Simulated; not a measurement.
A set of 12 reactions (substitution), with CCSD(T)/CBS values in kJ/mol:

```
                                                                                           reaction     ΔE
                                                        `C/N=C\[Se]C` + HCl → `C/N=C/Cl` + `C[SeH]`   32.7
                                                            `OCCCF` + `[AsH3]` → `OCC[AsH2]` + `CF`    6.3
                                                     `C[SeH]` + `CN[SiH2]O` → `CN(C)[SiH2]O` + H₂Se   20.2
                                                           `CC(=S)CI` + H₂Se → `CC(=S)[SeH]` + `CI`   -2.7
                                                  `CC(C)[O][AlH2]` + `OBS` → `COBS` + `CC[O][AlH2]`   64.3
                                                      `N=CI` + `[SiH3][TeH]` → `N=C[Te][SiH3]` + HI  -15.7
                                `[CH3][Al]([OH])[C](=N)N` + H₂Se → `N=C(N)[SeH]` + `[CH3][AlH][OH]`   33.1
`C[O][In]([OH])[Br]` + `[OH][Al]([OH])[O][SiH3]` → `C[O][Al]([OH])[O][SiH3]` + `[OH][In]([OH])[Br]`    0.7
                                                        `C/C(F)=C/CF` + `CCN` → `CCNCF` + `C=C(C)F`   -4.8
                                     `N=[CH][AlH][CH2][SiH3]` + `BO` → `BOC[SiH3]` + `N=[CH][AlH2]`  127.3
                                                        `CC1=N[SiH2]1` + H₂S → `SC1=N[SiH2]1` + CH₄   -8.5
                                               `CC#CC` + `[NH2][Mg][SH]` → `C[S][Mg][NH2]` + `C#CC`   50.8
```

Program: an electronic-structure code. Geometries: PBE0-D4/def2-TZVP. ΔE: electronic, gas phase. CBS: MP2 limit from def2 TZ/QZ plus the TZ coupled-cluster correction, frozen cores. This one scheme is used for every species. Double bonds are as drawn, so ΔE can hold a change between cis and trans. Functionals use def2-TZVPP. B3LYP here is the variant with VWN-RPA as its local correlation; programs differ in this. Elements past krypton have def2 core potentials. For As, Br, I, In, Mg, Se, Te outer-core shells are correlated without core-valence functions, which leaves a few kJ/mol of doubt a bond. Scalar relativity is left out up to krypton. One conformer a species, not always the lowest.

Give the mean, mean absolute and largest difference (level minus CCSD(T)/CBS, kJ/mol) for: PBE-D4, PBE0-D4, B3LYP-D4, ωB97X-V, B2PLYP, PBE0, B3LYP, HF/def2-TZVPP, CCSD(T)/def2-TZVPP, MP2/def2-QZVPP, SCS-MP2/def2-QZVPP, HF/CBS(def2), MP2/CBS(def2), CCSD/CBS(def2). (Best estimate.)

The calculation gave: 
```json
{"level": "PBE-D4", "mean": "-3.4", "mean absolute": "4.4", "largest": "-11.8"}
{"level": "PBE0-D4", "mean": "-1.4", "mean absolute": "3.2", "largest": "6.8"}
{"level": "B3LYP-D4", "mean": "-3.6", "mean absolute": "4.5", "largest": "-10.6"}
{"level": "ωB97X-V", "mean": "-1.8", "mean absolute": "4.2", "largest": "-10.6"}
{"level": "B2PLYP", "mean": "-2.6", "mean absolute": "4.5", "largest": "-8.9"}
{"level": "PBE0", "mean": "-1.5", "mean absolute": "4.8", "largest": "-9.9"}
{"level": "B3LYP", "mean": "-3.6", "mean absolute": "7.0", "largest": "-14.9"}
{"level": "HF/def2-TZVPP", "mean": "-1.8", "mean absolute": "9.5", "largest": "-24.6"}
{"level": "CCSD(T)/def2-TZVPP", "mean": "-0.6", "mean absolute": "1.3", "largest": "-2.6"}
{"level": "MP2/def2-QZVPP", "mean": "-0.1", "mean absolute": "3.5", "largest": "8.3"}
{"level": "SCS-MP2/def2-QZVPP", "mean": "-1.3", "mean absolute": "2.3", "largest": "-5.7"}
{"level": "HF/CBS(def2)", "mean": "-1.7", "mean absolute": "9.7", "largest": "-24.7"}
{"level": "MP2/CBS(def2)", "mean": "0.2", "mean absolute": "3.8", "largest": "9.4"}
{"level": "CCSD/CBS(def2)", "mean": "0.5", "mean absolute": "1.9", "largest": "-3.8"}
```

The largest T1 diagnostic in the set is 0.016, for `SC1=N[SiH2]1` (customary mark 0.02).

CCSD(T)/CBS is a level of theory with its own doubt, and the functionals carry their triple-zeta basis error, so these figures describe this set and don't rank the functionals.

Wall times of runs on species here (2 to 14 atoms): PBE-D4/def2-TZVPP single point (45 runs), 0.2 to 4 s each on 2 to 4 threads, plus one NVIDIA H100 GPU for one of the runs; B3LYP-D4/def2-TZVPP single point (45 runs), 0.25 to 9 s each on 2 to 4 threads, plus one NVIDIA H100 GPU for one of the runs; wB97X-V/def2-TZVPP single point (45 runs), 0.45 to 13 s each on 2 to 4 threads, plus one NVIDIA H100 GPU for one of the runs; PBE0-D4/def2-TZVP relaxation (45 runs), 0.6 to 99 s each on 2 to 4 threads, plus one NVIDIA H100 GPU for 4 of the runs; MP2/def2-QZVPP single point (33 runs), 3.4 to 40 s each on 2 to 4 threads, plus one NVIDIA H100 GPU for 2 of the runs; PBE0-D4/def2-TZVP vibrational analysis (37 runs), 1.5 s to 4.2 min each on 2 to 4 threads, plus one NVIDIA H100 GPU for one of the runs. They ran on various AMD EPYC, Arm Neoverse and Intel Xeon processors (where recorded). Some hosts and some GPUs were shared, and the program was a development build.
